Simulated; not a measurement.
Stepwise reaction of `C=C[SiH](O)O` with hydrogen, as a gas-phase model of exchange steps in deposition or etching. ΔE in kJ/mol; ΔG adds harmonic PBE0-D4 terms to CCSD(T)/CBS, at 1 bar.

Calculated with an electronic-structure code (gas phase, PBE0-D4/def2-TZVP geometries, no zero-point term in ΔE). CBS: MP2 limit from def2 TZ/QZ plus the TZ coupled-cluster correction, frozen cores. This one scheme is used for every species. Functionals use def2-TZVPP. B3LYP here is the variant with VWN-RPA as its local correlation; programs differ in this. One conformer a species, not always the lowest.

```csv
step,reaction,PBE-D4,B3LYP-D4,ωB97M-V,CCSD(T)/CBS,ΔG(400 K)
1,`C=C[SiH](O)O` + H₂ → `C=C[SiH2]O` + H₂O,92.5,98.7,100.0,96.7,94.0
```

Task: Give the row of step 2, `C=C[SiH2]O` + H₂ → `C=C[SiH3]` + H₂O. (Estimate.)

Result: the program gave:
| step | reaction | PBE-D4 | B3LYP-D4 | ωB97M-V | CCSD(T)/CBS | ΔG(400 K) |
| --- | --- | --- | --- | --- | --- | --- |
| 2 | `C=C[SiH2]O` + H₂ → `C=C[SiH3]` + H₂O | 65.0 | 71.8 | 72.1 | 69.2 | 68.6 |

Task: By hand: ΔE of the 2 steps together at CCSD(T)/CBS.

Result: (96.7) + (69.2) = 165.9 kJ/mol, or 83.0 kJ/mol a step.

In ΔE each step is lower than the one before. All are uphill at CCSD(T)/CBS. ΔG lies between 68.6 and 94.0 kJ/mol a step. PBE-D4 differs from CCSD(T)/CBS by -4.2 to -4.2 kJ/mol a step. Isolated molecules leave out the surface, adducts and barriers. Largest T1 diagnostic: 0.012.

Wall times of runs on species here (2 to 11 atoms): PBE-D4/def2-TZVPP single point (5 runs), 0.1 to 5.5 s each; B3LYP-D4/def2-TZVPP single point (5 runs), 0.1 to 8.5 s each; PBE0-D4/def2-TZVP relaxation (5 runs), 0.15 to 61 s each; PBE0-D4/def2-TZVP vibrational analysis (5 runs), 0.15 s to 4 min each. They ran on 2 to 4 threads of Arm Neoverse V2 (where recorded). Some hosts were shared, and the program was a development build.
